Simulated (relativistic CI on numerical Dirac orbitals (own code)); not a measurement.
**Bk2+: 5f valence photoemission**

Computed with this model: Dirac-Coulomb-Breit CI, KLI orbitals optimised for each configuration, model QED, valence Slater integrals scaled by 0.8, multiplet model of photoemission in the sudden approximation; configurations [Rn] 5f9 → [Rn] 5f8; 300 K; Lorentzian 0.28 eV and Gaussian 0.3 eV FWHM. Energies are those of the free ion, without screening or charge transfer. The energies are binding energies and can lie tens of eV above those of solids. S is read from ⟨S²⟩ = S(S + 1).

Computed curve for free ion, scaled to 100 at the maximum (points under 2 are left out and the grid is thinned):

```csv
Energy (eV),Intensity
18.1,2.0
18.2,2.3
18.4,3.0
18.5,3.5
18.6,4.2
18.8,6.6
18.9,8.7
19.1,18.9
19.2,31.3
19.3,51.8
19.5,89.7
19.6,83.6
19.7,65.9
19.9,51.3
20.0,55.1
20.2,44.4
20.3,31.2
20.4,20.6
20.6,11.5
20.7,10.3
20.8,10.4
21.0,15.1
21.1,21.4
21.3,40.1
21.4,45.3
21.5,47.6
21.7,69.2
21.8,87.7
21.9,98.8
22.1,97.1
22.2,91.6
22.4,63.1
22.5,50.1
22.6,43.2
22.8,36.2
22.9,35.0
23.0,36.7
23.2,46.9
23.3,49.4
23.5,34.6
23.6,25.3
23.7,19.8
23.9,16.7
24.0,16.3
24.1,15.5
24.3,11.2
24.4,9.0
24.6,6.1
24.7,5.4
24.8,5.0
25.0,4.4
25.1,4.4
25.2,4.9
25.4,7.8
25.5,8.5
25.7,5.8
25.8,4.4
25.9,3.6
26.1,2.7
26.2,2.3
```

The ground state has S = 2.23, and the centroid lies at 21.61 eV.
